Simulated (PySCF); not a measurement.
**Pu⁸⁶⁺: ionisation energy**

Pu⁸⁶⁺ [He] 2s2 2p4 [2p1/2^2 2p3/2^2, M_J = 2] → Pu⁸⁷⁺ [He] 2s2 2p3 [2p1/2^2 2p3/2^1, M_J = 3/2], as a difference of total energies. All numbers are calculated (PySCF 2.14, the two-component X2C-1e Hamiltonian, in an even-tempered Gaussian basis (16 s from 86 bohr⁻², ratio 2.4; 14 p from 110 bohr⁻², ratio 2.4; 5 d from 370 bohr⁻², ratio 2.6; 4 f from 550 bohr⁻², ratio 2.6)). Correlated levels: nothing frozen; the 26 highest virtual spinors dropped. "Screened" scales the spin-orbit matrix elements by Boettger's factors to mimic the two-electron term; Breit and QED terms are absent.

```json
{"method": "GHF (spin-free)", "ionisation energy (eV)": "28532.0"}
{"method": "GMP2 (spin-free)", "ionisation energy (eV)": "28534.0"}
{"method": "GHF (screened spin-orbit)", "ionisation energy (eV)": "27430.6"}
{"method": "GMP2 (screened spin-orbit)", "ionisation energy (eV)": "27431.3"}
```

For this ion Breit and QED terms and the two-electron picture change, all absent here, outweigh the correlation shift from GHF to GMP2.

The spin-free rows relax to the high-spin LS determinant and lack the spin-orbit shift.

The labels give the starting determinants; with spin-orbit coupling the two ends relaxed to ⟨J²⟩ = 6.00, ⟨L²⟩ = 3.36, ⟨S²⟩ = 1.40 and ⟨J²⟩ = 3.75, ⟨L²⟩ = 2.67, ⟨S²⟩ = 1.46.

For comparison: 27400 ± 240 eV (theoretical estimate listed by NIST; NIST Atomic Spectra Database, ionization energies).
